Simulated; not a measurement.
Reaction (ligand exchange at a B–C bond): `CB(Cl)O[SiH3]` + NH₃ → `NB(Cl)O[SiH3]` + CH₄

Gas-phase electronic energies from the program, PBE0-D4/def2-TZVP geometries. CCSD(T)/CBS is the MP2 limit (def2-TZVPP, def2-QZVPP) plus CCSD(T) − MP2 in def2-TZVPP, frozen cores. This one scheme is used for every species. DFT in def2-TZVPP. Each species was taken in one conformer, which may not be the lowest.

CCSD(T)/CBS gives -95.4 kJ/mol.

(1) Another level gave -100.2 kJ/mol. Which?
A. revPBE-D4/def2-TZVPP
B. CAM-B3LYP-D4/def2-TZVPP
C. LC-ωPBE/def2-TZVPP
D. HF/def2-TZVPP

(2) What do rigid-rotor, harmonic-oscillator terms from PBE0-D4/def2-TZVP frequencies (298.15 K, 1 bar) make of the CCSD(T)/CBS value? (Best estimate.)

Largest T1 diagnostic among the species: 0.012.

## Answers

(1) C. LC-ωPBE -100.2, revPBE-D4 -94.3, HF/def2-TZVPP -108.7, CAM-B3LYP-D4 -104.7 kJ/mol.

(2) The program gave: ΔZPE = +2.1 kJ/mol, ΔH = -94.3 kJ/mol, ΔS = -10 J/(mol·K), ΔG = -91.2 kJ/mol. Modes under 50 cm⁻¹ make the entropy rough.

In def2-TZVPP, CCSD(T) changes the Hartree–Fock value by +12.0 kJ/mol (the triples alone add +1.5 kJ/mol) and MP2 changes it by +10.9 kJ/mol. From BLYP to BHLYP (50 % exact exchange), in def2-TZVPP and without D4, ΔE moves by −5.2 kJ/mol.

CCSD(T)/CBS has its own doubt, a few kJ/mol and more with outer-core shells, so smaller differences from it don't rank the levels.

Wall-clock times of runs on species here (4 to 11 atoms): LC-wPBE/def2-TZVPP single point, 0.75 s on 2 threads; CCSD(T)/def2-TZVPP single point (4 runs), 0.55 s to 2.9 min each on 2 to 4 threads. They ran on AMD EPYC 7R13 or Arm Neoverse V1 (where recorded). Some hosts were shared, so the times are rough. The program was a development build.
